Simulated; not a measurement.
`O[SiH]1[SiH2]CS1` + `[NH2][Cd][Br]` → `N[SiH]1[SiH2]CS1` + `[OH][Cd][Br]`  (redistribution)

Program: an electronic-structure code. Geometries: PBE0-D4/def2-TZVP. ΔE: electronic, gas phase. CCSD(T)/CBS adds triple-zeta CCSD(T) − MP2 to the extrapolated MP2 energy (def2 sets, frozen cores). Functionals use def2-TZVPP. B3LYP here is the variant with VWN-RPA as its local correlation; programs differ in this. Elements past krypton have def2 core potentials. For Br, Cd outer-core shells are correlated without core-valence functions, which leaves a few kJ/mol of doubt a bond. Scalar relativity is left out up to krypton. Each species was taken in one conformer, which may not be the lowest.

`O[SiH]1[SiH2]CS1`:

```xyz
11

O    -0.470    2.639   -0.038
Si    0.457    1.288   -0.171
Si    0.013   -0.652    1.036
C     0.020   -1.493   -0.669
S    -0.100   -0.035   -1.782
H    -1.420    2.504   -0.026
H     1.832    1.835   -0.270
H    -1.370   -0.641    1.592
H     0.920   -1.251    2.056
H    -0.826   -2.157   -0.852
H     0.942   -2.036   -0.877
```

`[NH2][Cd][Br]`:

Cartesian coordinates in Å:
```
N 0.515 -1.022 0.085
Cd -0.156 0.874 0.019
Br -0.771 3.202 0.006
H -0.043 -1.589 0.714
H 0.455 -1.466 -0.825
```

`N[SiH]1[SiH2]CS1`:

Z-matrix (Å, degrees):
```
Si
Si 1 2.324
N 1 1.704 2 122.2
S 1 2.171 2 79.3 3 -115.5
H 1 1.488 2 119.5 3 133.8
C 2 1.900 1 84.6 3 130.8
H 2 1.492 1 125.3 3 -110.7
H 2 1.491 1 111.0 3 21.9
H 3 1.006 1 121.6 2 157.8
H 3 1.006 1 122.5 2 -44.0
H 6 1.091 2 114.7 1 -135.2
H 6 1.091 2 113.4 1 99.0
```

`[OH][Cd][Br]`:

```xyz
4

O     0.305   -1.404    0.423
Cd    0.023    0.386   -0.335
Br   -0.244    2.523   -1.383
H    -0.083   -1.504    1.295
```

| level | ΔE (kcal/mol) | difference from CCSD(T)/CBS |
| --- | --- | --- |
| PBE0-D4 | 6.0 | 0.1 |
| B3LYP-D4 | 6.0 | 0.1 |
| ωB97X-V | 5.7 | -0.2 |
| r2SCAN | 6.3 | 0.4 |
| HF/def2-TZVPP | 5.9 | 0.0 |
| MP2/def2-TZVPP | 7.5 | 1.6 |
| HF/def2-QZVPP | 5.4 | -0.5 |
| SCS-MP2/def2-QZVPP | 6.4 | 0.5 |
| HF/CBS(def2) | 5.3 | -0.6 |
| CCSD/CBS(def2) | 5.8 | -0.1 |
| CCSD(T)/CBS | 5.9 | 0 |

Largest T1 diagnostic among the species: 0.014.

In def2-TZVPP, CCSD(T) changes the Hartree–Fock value by +1.1 kcal/mol (the triples alone add +0.2 kcal/mol) and MP2 changes it by +1.6 kcal/mol.

CCSD(T)/CBS has its own doubt, a few kJ/mol and more with outer-core shells, so smaller differences from it don't rank the levels.

Wall-clock times of runs on species here (4 to 12 atoms): PBE0-D4/def2-TZVPP single point (4 runs), 1.6 to 4 s each; B3LYP-D4/def2-TZVPP single point (4 runs), 2 to 6.5 s each; wB97X-V/def2-TZVPP single point (4 runs), 4.4 to 10 s each; PBE0-D4/def2-TZVP relaxation (4 runs), 13 to 32 s each; PBE0-D4/def2-TZVP vibrational analysis (2 runs), 21 to 39 s each; CCSD(T)/def2-TZVPP single point (4 runs), 18 s to 3.1 min each. They ran on 2 to 4 threads of Arm Neoverse V1 or Arm Neoverse V2 (where recorded). Some hosts were shared, so the times are rough. The program was a development build.
